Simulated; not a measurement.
Ra3+, 85 electrons, occupied as [Hg] 6p4.75 5f0.25 (fractional occupations, a model configuration).

Method: scalar-relativistic Kohn-Sham, exchange-only LDA, spin-polarised, spherical densities, finite nucleus; open shells are filled with parallel spins first (spin-orbit coupling, left out, can overturn this in heavy ions); Fermi nuclear charge, rms radius 5.7211 fm; computed with a radial shooting solver on a logarithmic mesh with Libxc functionals.

Energy parts (hartree):
total: -24939.0489
kinetic: 28799.8819
electron-nucleus: -62645.7426
Hartree: 9320.3349
exchange: -413.5232

Orbitals (lengths in bohr, moments of r in powers of bohr):
[
 {"orbital": "1s up", "occ.": "1", "eigenvalue (hartree)": "-3824.251", "<1/r>": "113.4", "<r>": "0.01458"},
 {"orbital": "1s down", "occ.": "1", "eigenvalue (hartree)": "-3824.250", "<1/r>": "113.4", "<r>": "0.01458"},
 {"orbital": "2s up", "occ.": "1", "eigenvalue (hartree)": "-703.6143", "<1/r>": "26.70", "<r>": "0.06124"},
 {"orbital": "2s down", "occ.": "1", "eigenvalue (hartree)": "-703.6135", "<1/r>": "26.70", "<r>": "0.06124"},
 {"orbital": "2p up", "occ.": "3", "eigenvalue (hartree)": "-593.5785", "<1/r>": "22.82", "<r>": "0.05641"},
 {"orbital": "2p down", "occ.": "3", "eigenvalue (hartree)": "-593.5773", "<1/r>": "22.82", "<r>": "0.05641"},
 {"orbital": "3s up", "occ.": "1", "eigenvalue (hartree)": "-175.1483", "<1/r>": "9.873", "<r>": "0.1580"},
 {"orbital": "3s down", "occ.": "1", "eigenvalue (hartree)": "-175.1469", "<1/r>": "9.873", "<r>": "0.1580"},
 {"orbital": "3p up", "occ.": "3", "eigenvalue (hartree)": "-144.2209", "<1/r>": "8.769", "<r>": "0.1612"},
 {"orbital": "3p down", "occ.": "3", "eigenvalue (hartree)": "-144.2194", "<1/r>": "8.769", "<r>": "0.1612"},
 {"orbital": "3d up", "occ.": "5", "eigenvalue (hartree)": "-115.4020", "<1/r>": "8.179", "<r>": "0.1463"},
 {"orbital": "3d down", "occ.": "5", "eigenvalue (hartree)": "-115.4006", "<1/r>": "8.179", "<r>": "0.1463"},
 {"orbital": "4s up", "occ.": "1", "eigenvalue (hartree)": "-43.55809", "<1/r>": "4.292", "<r>": "0.3442"},
 {"orbital": "4s down", "occ.": "1", "eigenvalue (hartree)": "-43.55616", "<1/r>": "4.292", "<r>": "0.3442"},
 {"orbital": "4p up", "occ.": "3", "eigenvalue (hartree)": "-33.43139", "<1/r>": "3.814", "<r>": "0.3690"},
 {"orbital": "4p down", "occ.": "3", "eigenvalue (hartree)": "-33.42935", "<1/r>": "3.814", "<r>": "0.3690"},
 {"orbital": "4d up", "occ.": "5", "eigenvalue (hartree)": "-22.58429", "<1/r>": "3.442", "<r>": "0.3845"},
 {"orbital": "4d down", "occ.": "5", "eigenvalue (hartree)": "-22.58207", "<1/r>": "3.442", "<r>": "0.3845"},
 {"orbital": "4f up", "occ.": "7", "eigenvalue (hartree)": "-10.85168", "<1/r>": "3.086", "<r>": "0.3878"},
 {"orbital": "4f down", "occ.": "7", "eigenvalue (hartree)": "-10.84922", "<1/r>": "3.086", "<r>": "0.3878"},
 {"orbital": "5s up", "occ.": "1", "eigenvalue (hartree)": "-9.73280", "<1/r>": "1.895", "<r>": "0.7314"},
 {"orbital": "5s down", "occ.": "1", "eigenvalue (hartree)": "-9.72667", "<1/r>": "1.895", "<r>": "0.7313"},
 {"orbital": "5p up", "occ.": "3", "eigenvalue (hartree)": "-6.69646", "<1/r>": "1.636", "<r>": "0.8256"},
 {"orbital": "5p down", "occ.": "3", "eigenvalue (hartree)": "-6.68887", "<1/r>": "1.637", "<r>": "0.8250"},
 {"orbital": "5d up", "occ.": "5", "eigenvalue (hartree)": "-3.37738", "<1/r>": "1.322", "<r>": "0.9963"},
 {"orbital": "5d down", "occ.": "5", "eigenvalue (hartree)": "-3.36431", "<1/r>": "1.326", "<r>": "0.9936"},
 {"orbital": "6s up", "occ.": "1", "eigenvalue (hartree)": "-2.11502", "<1/r>": "0.7903", "<r>": "1.651"},
 {"orbital": "6s down", "occ.": "1", "eigenvalue (hartree)": "-2.07409", "<1/r>": "0.7940", "<r>": "1.646"},
 {"orbital": "6p up", "occ.": "3", "eigenvalue (hartree)": "-1.41030", "<1/r>": "0.6397", "<r>": "2.003"},
 {"orbital": "6p down", "occ.": "1.75", "eigenvalue (hartree)": "-1.36494", "<1/r>": "0.6398", "<r>": "2.006"},
 {"orbital": "5f up", "occ.": "0.25", "eigenvalue (hartree)": "-0.64992", "<1/r>": "0.6861", "<r>": "1.934"},
 {"orbital": "5f down", "occ.": "0", "eigenvalue (hartree)": "-0.61440", "<1/r>": "0.6903", "<r>": "1.936"}
]

The highest occupied level is 5f up at -17.685 eV. Summed over all electrons, <r^2> = 51.52 bohr^2, which gives a Langevin (diamagnetic) susceptibility term of -40.8 x 10^-6 cm^3/mol. The electron density at the nucleus is 4.827e+06 e/bohr^3 (large components only). The spin density at the nucleus is -13.68 e/bohr^3 (1s -1.00, 2s 0.25, 3s 0.04, 4s 0.07, 5s -1.61, 6s -11.43). Spin moment in Bohr magnetons: 1.5. The density falls to 0.001 e/bohr^3 at r = 3.76 bohr.

Timing: the run behind this needed 0.38 s of wall time on one thread (processor not recorded).
